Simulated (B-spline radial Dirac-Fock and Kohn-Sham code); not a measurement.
Method: Dirac-Fock ΔSCF + Breit + QED. Computed with a radial finite-basis atomic code. Free neutral atoms up to Cf, the lines Kα1, Kβ1, Lα1, Lβ1, Lβ2, Lγ1, Lℓ and Mα1 where both subshells are closed (so no Lα of most 3d metals and no Mα of most lanthanides); Na, Y were not searched.

**Question.** Gd Lβ1 is computed at 6713.3 eV. Which of the searched lines of other elements lie within 80 eV and could overlap it in an energy-dispersive spectrum?

**Answer.** Ho Lα1 at 6718.5 eV (+5); Lu Lℓ at 6746.2 eV (+33).

**Question.** Tc Kβ1 is computed at 20614.3 eV. Which of the searched lines of other elements lie within 164 eV and could overlap it in an energy-dispersive spectrum?

**Answer.** Cf Lβ1 at 20621.8 eV (+8).

**Question.** Os Mα1 is computed at 1913.1 eV. Which of the searched lines of other elements lie within 51 eV and could overlap it in an energy-dispersive spectrum?

**Answer.** Nb Lℓ at 1900.1 eV (-13); Sr Lβ1 at 1873.8 eV (-39).
